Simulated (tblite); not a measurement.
C5H14NPSi2.
SMILES with atom numbers: `[NH2:1][Si@:2]1([PH2:3])[CH2:4][CH2:5][C:6]2([CH2:7][CH2:8]2)[SiH2:9]1` (hydrogens: H10, H11 on N1; H12, H13 on P3; H14, H15 on C4; H16, H17 on C5; H18, H19 on C7; H20, H21 on C8; H22, H23 on Si9)

Computed geometry: GFN2-xTB, gas phase.

**Question.** Give the optimised bond lengths and angles.

**Answer.** 
| bond | length (bohr) | order |
| --- | --- | --- |
| N1–Si2 | 3.271 | single |
| Si2–P3 | 4.266 | single |
| Si2–C4 | 3.654 | single |
| C4–C5 | 2.891 | single |
| C5–C6 | 2.875 | single |
| C6–C7 | 2.844 | single |
| C7–C8 | 2.822 | single |
| C6–Si9 | 3.588 | single |
| Si2–Si9 | 4.398 | single |
| C6–C8 | 2.840 | single |
| N1–H10, N1–H11 | 1.903 | single |
| P3–H12, P3–H13 | 2.612 | single |
| C4–H14 | 2.063 | single |
| C4–H15 | 2.061 | single |
| C5–H16 | 2.068 | single |
| C5–H17 | 2.071 | single |
| C7–H18 | 2.041 | single |
| C7–H19 | 2.043 | single |
| C8–H20 | 2.043 | single |
| C8–H21 | 2.041 | single |
| Si9–H22 | 2.781 | single |
| Si9–H23 | 2.775 | single |

Bonds in one row agree within 0.02 bohr and their mean is given. Orders are formal, as drawn. A selection of angles:
| angle | degrees |
| --- | --- |
| N1–Si2–P3 | 102.7 |
| N1–Si2–C4 | 116.6 |
| N1–Si2–Si9 | 113.7 |
| P3–Si2–C4 | 107.4 |
| P3–Si2–Si9 | 123.3 |
| C4–Si2–Si9 | 93.6 |
| Si2–C4–C5 | 108.3 |
| C4–C5–C6 | 111.5 |
| C5–C6–C7 | 117.3 |
| C5–C6–Si9 | 112.0 |
| C5–C6–C8 | 117.6 |
| C7–C6–Si9 | 119.7 |
| C7–C6–C8 | 59.5 |
| C8–C6–Si9 | 121.5 |
| C6–C7–C8 | 60.2 |
| C6–C8–C7 | 60.3 |
| Si2–Si9–C6 | 92.1 |
| H10–N1–Si2 | 119.5 |
| H11–N1–Si2 | 120.1 |

Dihedral angles: N1–Si2–C4–C5 -146° (anticlinal); Si2–C4–C5–C6 51° (synclinal); C4–C5–C6–C7 94° (anticlinal); C5–C6–C7–C8 108° (anticlinal); C5–C6–Si9–Si2 24° (synperiplanar); N1–Si2–Si9–C6 123° (anticlinal); C5–C6–C8–C7 -107° (anticlinal).

The 5 C–C bonds span 1.493 Å (C7–C8, drawn single) to 1.530 Å (C4–C5, drawn single), a spread of 0.037 Å. N1 (silicon-bound nitrogen) has angles 120.1°, 119.5° and 110.4°, sum 350.0°, 0.22 Å off the plane of its three neighbours. Si9 (SiH2 silicon) has angles from 92.1° to 119.4°. Of the pairs four or more bonds apart, H16···H19 is among the closest relative to their van der Waals radii: 2.43 Å, 101 % of the sum of Bondi's values. Si2 (four-coordinate silicon) has angles from 93.6° to 123.3°. P3 (three-coordinate phosphorus) is pyramidal (angles 94.4°, 94.4° and 92.3°, sum 281.1°, 0.84 Å off the plane of its three neighbours). The 2 C–Si bonds span 1.899 Å (C6–Si9, drawn single) to 1.934 Å (Si2–C4, drawn single), a spread of 0.035 Å.

Point group: C1 (no symmetry element, even within 0.4 Å). Its GFN2-xTB frequencies are all real (lowest 33 cm⁻¹). The numbers are those of one conformer (H–N1–Si2–P3 27° and 169°, N1–Si2–P3–H 77° and 169°, N1–Si2–C4–C5 -146°, Si2–C4–C5–C6 51°, C4–C5–C6–C7 94°, C5–C6–C7–C8 108°). 2 starts were optimised and ended at 0.00 and 0.57 kcal/mol (GFN2-xTB); the lowest of these is shown.

Wall-clock times with 23 atoms in the input: GFN2-xTB geometry optimisation, 1.2 s; GFN2-xTB harmonic vibrations run, 1.8 s. They ran on one thread of Intel Xeon 6975P-C. The times give a sense of scale, and aren't a controlled comparison. The hosts were shared with other jobs, which can slow a run.
